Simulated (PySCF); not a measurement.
Ligand exchange on a metal centre used in film growth or etching (Hf Cl-OCH3). All species are isolated molecules in the gas phase. One relaxed conformer stands for each flexible species; it need not be the lowest.

The LUMO from two functionals at the same geometries (BP86-D3(BJ)/def2-SVP), both in PySCF: PBE-D3(BJ)/def2-TZVP and TPSSh-D3(BJ)/def2-TZVP. 

```tsv
species	PBE-D3(BJ)/def2-TZVP (eV)
0 of 4 Cl replaced by OCH3 ([Hf(Cl)4])	-3.05
1 of 4 Cl replaced by OCH3 ([Hf(Cl)3(OCH3)])	-2.25
3 of 4 Cl replaced by OCH3 ([Hf(Cl)(OCH3)3])	-0.71
```

Problem. What does TPSSh-D3(BJ)/def2-TZVP give for each?

Solution. 
- 0 of 4 Cl replaced by OCH3 ([Hf(Cl)4]): -2.68
- 1 of 4 Cl replaced by OCH3 ([Hf(Cl)3(OCH3)]): -1.84
- 3 of 4 Cl replaced by OCH3 ([Hf(Cl)(OCH3)3]): -0.20
Over these rows, drawn at random from the members with no instability flagged (it was tested for open shells, ions and some series alone), PBE minus TPSSh-D3(BJ): mean -0.43 eV, from -0.51 eV to -0.37 eV.
